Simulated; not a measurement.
The numbers below are computed, except where a source is named.
All-electron atom: Sg6+ in [Rn] 5f13 6f1 (not the ground configuration).

Level of theory: Dirac Kohn-Sham, PBE, spin-unpolarised, spherical densities, finite nucleus; open shells fill j = l - 1/2 first; Fermi nuclear charge, rms radius 5.97 fm (estimated from 0.836 A^(1/3) + 0.57 fm) (a radial shooting solver on a logarithmic mesh with Libxc functionals).

Energy parts (Ry):
| part | energy |
|---|---|
| total | -81472.3759 |
| kinetic | 109897.5115 |
| electron-nucleus | -219122.9125 |
| Hartree | 29004.7269 |
| exchange-correlation | -1251.7019 |

Orbitals (lengths in bohr, moments of r in powers of bohr; r(max) is where P^2 peaks):
\begin{tabular}{lrrrrrr}
orbital & occ. & eigenvalue (Ry) & <r> & <r^4> & <r^2> & r(max) \\ \hline
1s1/2 & 2 & -12141.87 & 0.01088 & 8.828e-08 & 0.0001705 & 0.006081 \\
2s1/2 & 2 & -2407.380 & 0.04470 & 0.00001101 & 0.002446 & 0.03845 \\
2p1/2 & 2 & -2338.961 & 0.03523 & 5.923e-06 & 0.001613 & 0.02596 \\
2p3/2 & 4 & -1753.131 & 0.04757 & 0.00001509 & 0.002764 & 0.03693 \\
3s1/2 & 2 & -638.7745 & 0.1176 & 0.0003930 & 0.01601 & 0.1098 \\
3p1/2 & 2 & -606.0362 & 0.1093 & 0.0003217 & 0.01410 & 0.1004 \\
3p3/2 & 4 & -466.1942 & 0.1313 & 0.0006321 & 0.02008 & 0.1218 \\
3d3/2 & 4 & -414.8766 & 0.1122 & 0.0003852 & 0.01479 & 0.09254 \\
3d5/2 & 6 & -389.3830 & 0.1184 & 0.0004605 & 0.01633 & 0.09793 \\
4s1/2 & 2 & -180.5226 & 0.2528 & 0.007491 & 0.07236 & 0.2431 \\
4p1/2 & 2 & -164.8560 & 0.2488 & 0.007320 & 0.07071 & 0.2377 \\
4p3/2 & 4 & -125.9132 & 0.2897 & 0.01317 & 0.09541 & 0.2774 \\
4d3/2 & 4 & -101.3857 & 0.2820 & 0.01278 & 0.09160 & 0.2635 \\
4d5/2 & 6 & -94.74678 & 0.2933 & 0.01482 & 0.09886 & 0.2741 \\
4f5/2 & 6 & -62.45869 & 0.2737 & 0.01283 & 0.08672 & 0.2262 \\
4f7/2 & 8 & -60.55337 & 0.2790 & 0.01375 & 0.08997 & 0.2307 \\
5s1/2 & 2 & -48.26977 & 0.5064 & 0.1147 & 0.2870 & 0.4888 \\
5p1/2 & 2 & -41.51795 & 0.5177 & 0.1283 & 0.3013 & 0.4957 \\
5p3/2 & 4 & -30.88297 & 0.6009 & 0.2324 & 0.4053 & 0.5723 \\
5d3/2 & 4 & -21.01526 & 0.6449 & 0.3287 & 0.4717 & 0.5978 \\
5d5/2 & 6 & -19.46230 & 0.6714 & 0.3864 & 0.5110 & 0.6206 \\
6s1/2 & 2 & -12.31315 & 1.061 & 2.197 & 1.254 & 0.9931 \\
6p1/2 & 2 & -10.04444 & 1.142 & 3.011 & 1.456 & 1.053 \\
5f5/2 & 6 & -8.16220 & 0.8259 & 1.095 & 0.7981 & 0.6931 \\
6p3/2 & 4 & -7.96882 & 1.347 & 5.768 & 2.019 & 1.239 \\
5f7/2 & 7 & -7.87585 & 0.8453 & 1.205 & 0.8363 & 0.7070 \\
6f5/2 & 1 & -2.74649 & 2.631 & 87.44 & 7.749 & 2.364 \\
6f7/2 & 0 & -2.72127 & 2.664 & 91.58 & 7.942 & 2.401 \\
\end{tabular}

The highest occupied level is 6f5/2 at -37.368 eV. The density falls to 0.001 e/bohr^3 at r = 3.73 bohr. The electron density at the nucleus is 2.053e+07 e/bohr^3. Summed over all electrons, <r^2> = 42.82 bohr^2, which gives a Langevin (diamagnetic) susceptibility term of -33.9 x 10^-6 cm^3/mol.

Time and hardware: the calculation behind this took 0.23 s of wall time on one thread (processor not recorded).
